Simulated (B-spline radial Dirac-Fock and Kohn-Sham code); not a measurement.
**Binding energies of Md⁸⁹⁺ at several levels of theory**

System: Md⁸⁹⁺ in the configuration 1s2 2s2 2p6 3s2.

The density-functional columns are spherical, spin-unpolarised Dirac-Kohn-Sham results without Breit or QED terms: −ε is minus the orbital energy of the initial state and ΔSCF the difference of two total energies. The reference in the last column comes from relaxed Dirac-Fock hole states (ΔSCF) with Breit and QED corrections and a finite nucleus. All numbers are from a B-spline atomic structure program, in eV; a selection of levels is shown. The Kohn-Sham columns are given as differences from the reference. For the 1s level of heavy atoms much of the gap between ΔSCF and the reference is the Breit and QED part, -1003.5 eV here; for other levels the error of the functional can be larger.

```tsv
level	LDA −ε − DF	LDA ΔSCF − DF	Dirac-Fock
K	+35.5	+1020.2	155288.4
L1	-216.6	+27.0	37584.0
L2	-95.5	+212.6	36745.4
L3	-163.9	+73.4	30491.3
M1	-35.6	+59.2	15230.0
```

For the outermost level NIST gives 15200 ± 300 eV (theoretical); the differences from it are LDA −ε -5.56, LDA ΔSCF +89.23, Dirac-Fock +30.04 eV.

Values without a named source are computed, but for edge energies of neutral atoms, which are taken from tables.
